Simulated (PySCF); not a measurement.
Calculation: PySCF with B3LYP-D3(BJ)/def2-TZVP // TPSS-D3(BJ)/def2-SVP. All species are isolated molecules in the gas phase. One relaxed conformer stands for a flexible species; it need not be the lowest. B3LYP has the VWN-RPA correlation part, as in Gaussian. 

Reference species: [Zn(F)2] (neutral, multiplicity 1).

```
Quantity                                      Value
----------------------------------------  ---------
coordination number                               2
charge on the central atom (meta-Löwdin)     1.43 e
HOMO                                      -10.29 eV
charge on the central atom (Mulliken)        0.94 e
```

Changed species: [Zn(N(CH3)2)2] (2 of 2 F replaced by N(CH3)2; the reference has 0 of 2 F replaced by N(CH3)2).

Give the shifts of the coordination number, charge on the central atom (meta-Löwdin), HOMO and charge on the central atom (Mulliken).

the coordination number hardly moves; the charge on the central atom (meta-Löwdin) falls by 0.31 e, to 1.12 e; the HOMO increases by 4.76 eV, to -5.53 eV; the charge on the central atom (Mulliken) falls by 0.76 e, to 0.18 e.
